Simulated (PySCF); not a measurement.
H2B3O3, charge +1, singlet, geometry from GFN2-xTB (a state made from the parent by changing its charge). Base run: DF-R2SCAN/3-21G (PySCF).

PySCF was given this input:
```python
from pyscf import gto, scf, dft

mol = gto.Mole()
mol.atom = '''
    B     0.723876    0.903928   -0.383448
    O     1.414317   -0.118652   -0.124398
    B     0.569999   -1.200438    0.331952
    O    -0.728071   -0.909167    0.385670
    B    -1.348093    0.228806    0.080216
    O    -0.476233    1.290069   -0.372519
    H     1.079105   -2.208776    0.607274
    H    -2.488117    0.449296    0.139100
'''
mol.basis = '3-21g'
mol.charge = 1
mol.spin = 0
mol.verbose = 4
mol.build()

mf = dft.RKS(mol)
mf.xc = 'r2scan'
mf = mf.density_fit(auxbasis='def2-universal-jkfit')
mf.kernel()
mf.analyze()
```

Variants of this job, named by their change:

| change | basis functions | E (Eh) | HOMO (eV) | HOMO-LUMO gap (eV) | core-seconds (rough) |
|---|---|---|---|---|---|
| base | 58 | -299.50116 | -15.28 | 5.51 | 10 |
| basis = STO-3G | 32 | -297.26739 | -13.46 | 5.26 | 6 |
| basis = pcseg-0 | 58 | -300.30343 | -15.37 | 5.49 | 9 |
| basis = 6-31G | 58 | -301.03631 | -15.31 | 5.38 | 10 |
| basis = LANL2DZ | 58 | -301.09566 | -15.39 | 5.29 | 10 |
| basis = def2-SV(P) | 88 | -300.94462 | -15.07 | 5.50 | 20 |
| basis = def2-SVP | 94 | -300.94991 | -15.05 | 5.49 | 20 |
| basis = 6-31G** | 94 | -301.17433 | -15.06 | 5.52 | 20 |
| basis = 6-31+G* | 112 | -301.17595 | -15.13 | 5.53 | 20 |
| basis = 6-311++G** | 146 | -301.25631 | -15.12 | 5.53 | 30 |
| basis = aug-pcseg-1 | 156 | -301.12250 | -15.16 | 5.55 | 30 |
| basis = def2-TZVP | 198 | -301.30093 | -15.08 | 5.53 | 40 |
| basis = cc-pVTZ | 208 | -301.29274 | -15.09 | 5.54 | 40 |

Totals compare only among sets that treat the same electrons; sets with core potentials leave the core out.
